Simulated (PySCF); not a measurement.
Species: C₆H₆O₃.
Geometry (PBE0-D3(BJ)/def2-SVP, Å), atoms numbered from 1 in this order:
```xyz
15
C6H6O3 angstrom
C      2.8520   -0.3953   -0.5394
O      1.4535   -0.2271   -0.6792
C      0.7303   -0.4970    0.4095
O      1.1934   -0.8701    1.4588
C     -0.7044   -0.2882    0.1956
C     -1.7456   -0.4359    1.0739
C     -2.9208   -0.0986    0.3475
C     -2.4966    0.2283   -0.9114
O     -1.1650    0.1165   -1.0096
H      3.0995   -1.4379   -0.2900
H      3.2475    0.2522    0.2573
H      3.2923   -0.1211   -1.5050
H     -1.6533   -0.7506    2.1103
H     -3.9473   -0.0958    0.7066
H     -3.0192    0.5476   -1.8099
```

The closed-shell ground state was solved at several levels (PySCF, density fitting, gas phase, non-relativistic).

```
            level  basis functions  HOMO (eV)  LUMO (eV)  gap (eV)  dipole (D)
wB97X-D/def2-SVPD              237      -8.91       0.45      9.36        1.89
      B3LYP/pcJ-1              303      -6.88      -1.38      5.50        1.82
    PBE0/pcSseg-1              183      -7.11      -1.19      5.92        1.80
```

**Question.** Estimate the row for KT2/pcSseg-1, a basis of 183 functions; the other rows only guide the guess.

**Answer.** HOMO -6.05 eV, LUMO -2.03 eV, gap 4.02 eV, dipole 1.78 D.

**Question.** Over all these levels, which gives the widest orbital gap and which the narrowest?

**Answer.** wB97X-D/def2-SVPD (range-separated hybrid) has the widest, 9.36 eV, and KT2/pcSseg-1 (GGA) the narrowest, 4.02 eV. Functional and basis both differ between the two, so the spread mixes both effects.

**Question.** How far do the dipole and the HOMO energy spread over the levels?

**Answer.** The dipole runs from 1.78 to 1.89 D (mean 1.82 D) and the HOMO from -8.91 to -6.05 eV.

One conformer stands for the species.

Wall time of the runs with 15 atoms in the input: PBE0/pcSseg-1 NMR shielding, 24 s; KT2/pcSseg-1 NMR shielding, 36 s; B3LYP/pcJ-1 indirect spin-spin coupling, 56 s; TDDFT wB97X-D/def2-SVPD, 1.8 min. They ran on one thread (processor not recorded). Each time covers all that its run computed.
